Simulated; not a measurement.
All-electron atom: Ag in [Kr] 4d9 5s1 6s1 (not the ground configuration).

Method: scalar-relativistic Kohn-Sham, r2SCAN, spin-polarised, spherical densities, finite nucleus; open shells are filled with parallel spins first (spin-orbit coupling, left out, can overturn this in heavy ions); meta-GGA in the generalised Kohn-Sham scheme; Fermi nuclear charge, rms radius 4.5454 fm; computed with a radial shooting solver on a logarithmic mesh with Libxc functionals.

Energy parts (hartree):
part                        energy
total                  -5316.29398
kinetic                 5523.14903
electron-nucleus      -12835.69995
Hartree                 2145.52600
exchange-correlation    -149.26906

Orbitals (lengths in bohr, moments of r in powers of bohr):
orbital,occ.,eigenvalue (hartree),<r>
1s up,1,-933.0164,0.03112
1s down,1,-933.0155,0.03112
2s up,1,-138.1877,0.1349
2s down,1,-138.1780,0.1349
2p up,3,-123.8793,0.1177
2p down,3,-123.8718,0.1177
3s up,1,-25.82603,0.3677
3s down,1,-25.82264,0.3677
3p up,3,-21.08916,0.3670
3p down,3,-21.08463,0.3670
3d up,5,-13.63877,0.3458
3d down,5,-13.63048,0.3458
4s up,1,-3.93976,0.9131
4s down,1,-3.90290,0.9124
4p up,3,-2.56221,0.9989
4p down,3,-2.52361,0.9970
4d up,5,-0.60065,1.336
4d down,4,-0.55395,1.322
5s up,1,-0.35890,2.705
5s down,0,-0.28586,2.815
5p up,0,-0.14929,3.755
5d up,0,-0.01980,9.325
6s up,1,-0.05953,8.116

The highest occupied level is 6s up at -1.620 eV. The configuration is held as typed, so some empty levels lie below it. The density falls to 0.001 e/bohr^3 at r = 3.94 bohr.

Timing: the run behind this needed 0.5 s of wall time on one thread (processor not recorded).
